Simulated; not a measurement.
Reaction (substitution at a C–C bond): `CCOB(C)F` + `O[CH2][ZnH]` → `CO[CH2][ZnH]` + `COB(C)F`

Isolated molecules relaxed with PBE0-D4/def2-TZVP; ΔE leaves out vibrations. CCSD(T)/CBS adds triple-zeta CCSD(T) − MP2 to the extrapolated MP2 energy (def2 sets, frozen cores). Functionals use def2-TZVPP. B3LYP here is the variant with VWN-RPA as its local correlation; programs differ in this. Scalar relativity is left out up to krypton. One conformer a species, not always the lowest.

| level | ΔE (kJ/mol) | difference from CCSD(T)/CBS |
| --- | --- | --- |
| PBE-D4 | 47.3 | -1.2 |
| r2SCAN-D4 | 47.6 | -0.9 |
| PBE0-D4 | 46.9 | -1.6 |
| B3LYP-D4 | 43.4 | -5.1 |
| ωB97X-V | 43.6 | -4.9 |
| ωB97M-V | 45.9 | -2.6 |
| B2PLYP | 44.6 | -3.9 |
| PBE | 47.4 | -1.1 |
| r2SCAN | 47.5 | -1.0 |
| MP2/def2-TZVPP | 47.5 | -1.0 |
| CCSD/def2-TZVPP | 45.1 | -3.4 |
| CCSD(T)/def2-TZVPP | 45.4 | -3.1 |
| MP2/def2-QZVPP | 49.2 | 0.7 |
| SCS-MP2/def2-QZVPP | 46.2 | -2.3 |
| HF/CBS(def2) | 38.2 | -10.3 |
| CCSD/CBS(def2) | 48.3 | -0.2 |
| CCSD(T)/CBS | 48.5 | 0 |

Largest T1 diagnostic among the species: 0.014.

In def2-TZVPP, CCSD(T) changes the Hartree–Fock value by +6.9 kJ/mol (the triples alone add +0.3 kJ/mol) and MP2 by +8.9 kJ/mol.

Wall-clock times of runs on species here: PBE0-D4/def2-TZVP vibrational analysis (3 runs), 85 s to 2.1 min each. They ran on 2 to 4 threads of Arm Neoverse V1 or Arm Neoverse V2. Shared hosts; development build.
